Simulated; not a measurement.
`CC[N](C)[GaH2]` + `CS[SiH](O)F` → `CO[SiH](F)SC` + `C[N](C)[GaH2]`  (substitution at a C–C bond)

Gas-phase electronic energies from the program, PBE0-D4/def2-TZVP geometries. CCSD(T)/CBS is the MP2 limit (def2-TZVPP, def2-QZVPP) plus CCSD(T) − MP2 in def2-TZVPP, frozen cores. Functionals use def2-TZVPP. B3LYP here is the variant with VWN-RPA as its local correlation; programs differ in this. For Ga outer-core shells are correlated without core-valence functions, which leaves a few kJ/mol of doubt a bond. Scalar relativity is left out up to krypton. One conformer a species, not always the lowest.

`CC[N](C)[GaH2]`:

Cartesian coordinates in Å:
```
C 1.827 -0.338 -0.568
C 0.346 -0.524 -0.805
N -0.506 0.107 0.177
C -1.902 -0.111 -0.114
Ga -0.010 1.079 1.640
H 2.135 -0.755 0.394
H 2.105 0.719 -0.579
H 2.394 -0.844 -1.352
H 0.119 -1.602 -0.839
H 0.090 -0.139 -1.805
H -2.534 0.370 0.635
H -2.177 0.295 -1.098
H -2.149 -1.183 -0.126
H 1.492 1.326 1.972
H -1.229 1.602 2.469
```

`CS[SiH](O)F`:

Cartesian coordinates in Å:
```
C 1.504 0.546 -0.872
S 0.986 -0.014 0.780
Si -1.101 -0.127 0.479
O -1.772 -0.938 1.717
F -1.357 -0.859 -0.918
H 2.590 0.613 -0.847
H 1.096 1.531 -1.097
H 1.203 -0.169 -1.635
H -1.787 1.174 0.389
H -1.362 -1.756 2.003
```

`CO[SiH](F)SC`:

Cartesian coordinates in Å:
```
C 0.601 2.438 -0.440
O 0.624 1.626 0.718
Si 0.449 0.021 0.795
F 1.651 -0.739 0.062
S -1.349 -0.537 -0.163
C -1.095 -2.337 -0.226
H 0.419 3.466 -0.127
H 1.562 2.390 -0.959
H -0.190 2.132 -1.130
H 0.525 -0.363 2.216
H -1.978 -2.758 -0.704
H -0.214 -2.584 -0.816
H -1.005 -2.757 0.775
```

`C[N](C)[GaH2]`:

```xyz
12

C     1.389   -0.175   -0.060
N    -0.037    0.024   -0.057
C    -0.647   -0.312    1.203
Ga   -0.971    0.637   -1.495
H     1.815    0.090   -1.030
H     1.884    0.440    0.706
H     1.651   -1.222    0.149
H    -0.240    0.297    2.024
H    -0.473   -1.366    1.467
H    -1.726   -0.149    1.167
H    -0.133    0.948   -2.776
H    -2.512    0.787   -1.299
```

(1) Is it downhill or uphill in electronic energy at CCSD(T)/CBS, and by how much? (Best estimate.)

(2) What do these levels give: ωB97X-V, ωB97M-V, PBE, r2SCAN, B3LYP, CCSD(T)/def2-TZVPP? (An estimate is asked.)

Largest T1 diagnostic among the species: 0.015.

Results:

(1) The program gave: Uphill: ΔE = +14.6 kcal/mol.

(2) The calculation gave: ωB97X-V 12.7, ωB97M-V 13.6, PBE 13.1, r2SCAN 13.6, B3LYP 11.4, CCSD(T)/def2-TZVPP 14.0 kcal/mol.

In def2-TZVPP, CCSD(T) changes the Hartree–Fock value by +3.9 kcal/mol (the triples alone add +0.4 kcal/mol) and MP2 changes it by +5.1 kcal/mol.

Wall-clock times of runs on species here (10 to 15 atoms): PBE0-D4/def2-TZVPP single point (4 runs), 2.8 to 3.3 s each on 2 to 4 threads, plus one NVIDIA H100 GPU for one of the runs; B97M-V/def2-TZVPP single point (2 runs), 6 to 11 s each on 4 threads; PBE0-D4/def2-TZVP relaxation (4 runs), 24 to 39 s each on 2 to 4 threads, plus one NVIDIA H100 GPU for one of the runs; PBE0-D4/def2-TZVP vibrational analysis (2 runs), 2.8 to 3.1 min each on 4 threads. They ran on various AMD EPYC, Arm Neoverse and Intel Xeon processors. The hosts and some GPUs were shared, and the program was a development build.
